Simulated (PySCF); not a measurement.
# SiGeH3ClO

The system: SiGeH3ClO, a silylene (divalent Si1, bonded to 1 Cl + 1 O); neutral, singlet. The structure, one conformer, was relaxed in the gas phase by PBE0-D3(BJ)/def2-SVP. No frequency run checks that it is a minimum.

SMILES: Cl[Si][O][GeH3]

Coordinates in Å:
```
Si1     0.643    1.602    1.853
O2      0.395    0.101    1.232
Ge3    -0.101   -0.611   -0.353
Cl4     0.234    2.815    0.143
H5     -1.525   -0.131   -0.661
H6     -0.047   -2.127   -0.124
H7      0.907   -0.159   -1.418
```

Shieldings: GIAO PBE0/pcSseg-1. Shifts are against computed references at the same level: H TMS (σ 31.27 ppm), Si TMS (σ 352.0 ppm).

**Question.** Give the isotropic shieldings and shifts of the distinct atoms.

**Answer.** 
```json
{"atoms": "Si1", "bonded to": "1 Cl + 1 O", "σ (ppm)": "203.9", "δ (ppm)": "148.0"}
{"atoms": "O2", "bonded to": "1 Ge + 1 Si", "σ (ppm)": "116.9", "δ (ppm)": "-"}
{"atoms": "Ge3", "bonded to": "1 O + 3 H", "σ (ppm)": "1434.9", "δ (ppm)": "-"}
{"atoms": "Cl4", "bonded to": "1 Si", "σ (ppm)": "501.7", "δ (ppm)": "-"}
{"atoms": "H5 H6 H7", "bonded to": "1 Ge", "σ (ppm)": "25.92", "δ (ppm)": "5.34"}
```

Values are those of this one static structure, with the three H of a rotating XH3 group averaged; atoms that internal rotation interchanges would show their mean in an NMR spectrum.

**Question.** By CAM-B3LYP/def2-SVPD (TDDFT singlets, Tamm-Dancoff triplets, ionisation by delta-SCF), where does absorption start, and what does vertical ionisation take?

**Answer.** The lowest singlet lies at 4.60 eV (f 0.056), the strongest of the first 6 at 6.71 eV (f 0.228), the lowest triplet at 2.84 eV; vertical ionisation takes 9.72 eV.

Shieldings and excitations lack spin-orbit coupling, which matters at and next to atoms heavier than Zn.

Wall time of the runs with 7 atoms in the input: PBE0/pcSseg-1 NMR shielding, 10 s; TDDFT CAM-B3LYP/def2-SVPD, 22 s. They ran on one thread of Intel Xeon 6975P-C. Each time covers all that its run computed. The hosts were shared with other jobs.
